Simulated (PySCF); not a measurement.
Ag(CO)Cl, CAgClO (singlet state).
Bonds: Ag1–C2, Ag1–Cl4, C2–O3.

A GFN2-xTB structure was refined with PySCF 2.14.0, PBE0-D3(BJ)/def2-SVP geometry optimisation, gas phase, def2 core potentials past Kr. Its GFN2-xTB values:

```json
{"coordinate": "Ag1–C2", "GFN2-xTB": "1.941 Å"}
{"coordinate": "Ag1–Cl4", "GFN2-xTB": "2.157 Å"}
{"coordinate": "C2–O3", "GFN2-xTB": "1.133 Å"}
{"coordinate": "Ag1–C2–O3", "GFN2-xTB": "177.8°"}
{"coordinate": "C2–Ag1–Cl4", "GFN2-xTB": "179.0°"}
```

Problem. How do these coordinates change at the PBE0-D3(BJ)/def2-SVP level?

Solution. 
| coordinate | PBE0-D3(BJ)/def2-SVP (Å or °) | change |
| --- | --- | --- |
| Ag1–Cl4 | 2.270 | +0.113 |
| Ag1–C2 | 2.001 | +0.060 |
| C2–O3 | 1.127 | -0.006 |
| Ag1–C2–O3 | 178.7 | +0.9 |
| C2–Ag1–Cl4 | 179.3 | +0.3 |

The energy falls by 0.122 eV over 4 energy and gradient evaluations, the largest force component goes from 0.0377 to 3.3e-04 Eh/bohr, and the atoms move by 0.070 Å rms after alignment. The bond that changes most is Ag1–Cl4 (ends: silver bonded to C and Cl; chlorine bonded to Ag), which lengthens by 0.113 Å. Bonds longer at the end by more than 0.005 Å: 2 of 3; shorter: 1.

The run used 77 basis functions and 32 SCF cycles in all. Time: 9.9 s wall. Hardware: an Arm Neoverse V1 with one thread, no GPU, shared host.

PBE0-D3(BJ)/def2-SVP frequencies: not computed here.
